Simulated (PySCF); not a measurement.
Sn(Me)(Cl)2 (CH₃Cl₂Sn), SMILES [CH3][Sn+]([Cl])[Cl], charge +1.

Geometry optimised at B3LYP-D3(BJ)/def2-SVP. The multiplicity is an assumed one; no other spin state was optimised. The isomer is the one that the SMILES or the coordinates give; other isomers of the formula were not compared. The def2 effective core potentials stand for the cores of Sn; spin–orbit coupling is left out.

Two levels are set side by side: PBE/def2-TZVP (PySCF) and PBE0/def2-TZVP (PySCF). Same geometry, gas phase. Differences are taken from unrounded values.

| quantity | PBE0 | PBE | PBE minus PBE0 |
|---|---|---|---|
| orbital gap (eV) | 6.10 | 3.82 | -2.28 |
| highest occupied level (eV) | -14.38 | -12.98 | 1.41 |
| lowest empty level (eV) | -8.28 | -9.16 | -0.88 |
| mean polarisability (bohr³) | 70.4 | 72.9 | 2.4 |

Without exact exchange PBE keeps part of each electron's self-repulsion, which lifts occupied levels and narrows the gap. PBE's more diffuse valence density responds more strongly to a field. Differences between two approximate levels are no errors against the true value.

Rough cost on one machine, each run with all the roots and properties that it gave: PBE0 against PBE within a factor of 2.
